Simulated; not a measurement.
Z-matrix (Å, degrees):
```
C
C 1 1.523
H 1 1.094 2 110.2
H 1 1.093 2 110.9 3 -119.5
H 1 1.094 2 111.2 3 120.5
C 2 1.515 1 110.9 3 -60.2
N 2 1.447 1 111.5 3 63.5
H 2 1.102 1 107.6 3 -177.3
H 6 1.094 2 111.3 1 -178.2
H 6 1.091 2 111.0 1 -58.2
H 6 1.096 2 110.7 1 61.1
In 7 1.991 2 130.5 1 -114.5
H 7 1.010 2 113.3 1 55.0
Cl 12 2.346 7 106.2 2 173.4
H 12 1.690 7 135.4 2 -9.1
```

Total charge 0; spin multiplicity 1. In: def2 effective core potential.

Question: List the PBE0/def2-TZVPP orbital energies in eV (the Gaussian-basis code of the program). (An estimate is asked.)

Answer: The calculation gave: Occupied: -2766.37, -391.09, -279.25, -278.19, -277.95, -258.19, -196.46, -196.36, -196.34, -128.64, -85.12, -84.92, -84.80, -24.84, -22.49, -21.99, -21.64, -21.61, -21.55, -21.01, -20.47, -19.54, -16.30, -13.96, -12.83, -12.68, -11.60, -11.08, -10.78, -10.23, -10.06, -9.22, -9.08, -8.56, -8.23, -6.76. Lowest empty: -1.12, -0.71, 0.44, 1.30, 1.44, 1.84, 2.39, 2.59.
